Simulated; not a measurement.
Species: Ts. Configuration: [Rn] 5f14 6d9.5 7s2 7p5.5 (fractional occupations, a model configuration).

Calculated with a radial shooting solver on a logarithmic mesh with Libxc functionals: Dirac Kohn-Sham, BLYP, spin-unpolarised, spherical densities, finite nucleus; open shells fill j = l - 1/2 first; Fermi nuclear charge, rms radius 6.13 fm (estimated from 0.836 A^(1/3) + 0.57 fm).

Energy parts (hartree):
total: -53528.3109
kinetic: 80803.4433
electron-nucleus: -152267.5605
Hartree: 18708.7763
exchange-correlation: -772.9700

Orbitals (lengths in bohr, moments of r in powers of bohr; <r^-3> diverges for s and p1/2; r(90%) holds 90 % of the orbital's charge):
| orbital | occ. | eigenvalue (hartree) | r(90%) | <r^-3> |
|---|---|---|---|---|
| 1s1/2 | 2 | -7945.821 | 0.0173 | - |
| 2s1/2 | 2 | -1651.735 | 0.0600 | - |
| 2p1/2 | 2 | -1618.436 | 0.0499 | - |
| 2p3/2 | 4 | -1102.874 | 0.0692 | 88100 |
| 3s1/2 | 2 | -447.6006 | 0.147 | - |
| 3p1/2 | 2 | -429.4825 | 0.139 | - |
| 3p3/2 | 4 | -303.8388 | 0.174 | 24490 |
| 3d3/2 | 4 | -273.6685 | 0.154 | 4452 |
| 3d5/2 | 6 | -253.5350 | 0.162 | 2837 |
| 4s1/2 | 2 | -131.1155 | 0.304 | - |
| 4p1/2 | 2 | -121.8122 | 0.300 | - |
| 4p3/2 | 4 | -85.47783 | 0.364 | 7336 |
| 4d3/2 | 4 | -70.64553 | 0.359 | 1316 |
| 4d5/2 | 6 | -65.09442 | 0.375 | 805.3 |
| 4f5/2 | 6 | -45.70167 | 0.355 | 222.3 |
| 4f7/2 | 8 | -44.04466 | 0.362 | 199.3 |
| 5s1/2 | 2 | -35.88240 | 0.584 | - |
| 5p1/2 | 2 | -31.55730 | 0.594 | - |
| 5p3/2 | 4 | -20.80362 | 0.717 | 2168 |
| 5d3/2 | 4 | -14.41247 | 0.763 | 357.2 |
| 5d5/2 | 6 | -12.94483 | 0.798 | 213.8 |
| 5f5/2 | 6 | -5.29286 | 0.923 | 46.55 |
| 5f7/2 | 8 | -4.95650 | 0.945 | 41.07 |
| 6s1/2 | 2 | -7.51979 | 1.15 | - |
| 6p1/2 | 2 | -5.84075 | 1.22 | - |
| 6p3/2 | 4 | -3.32032 | 1.53 | 480.5 |
| 6d3/2 | 4 | -1.29391 | 1.89 | 58.55 |
| 6d5/2 | 5.5 | -1.06084 | 2.03 | 33.30 |
| 7s1/2 | 2 | -0.90160 | 2.67 | - |
| 7p1/2 | 2 | -0.47485 | 3.19 | - |
| 7p3/2 | 3.5 | -0.18003 | 4.67 | 45.18 |

The highest occupied level is 7p3/2 at -4.899 eV. The electron density at the nucleus is 5.553e+07 e/bohr^3. The density falls to 0.001 e/bohr^3 at r = 4.92 bohr. Summed over all electrons, <r^2> = 99.69 bohr^2, which gives a Langevin (diamagnetic) susceptibility term of -79 x 10^-6 cm^3/mol.

Timing: the calculation behind this needed 0.28 s (wall time) on one thread (processor not recorded).
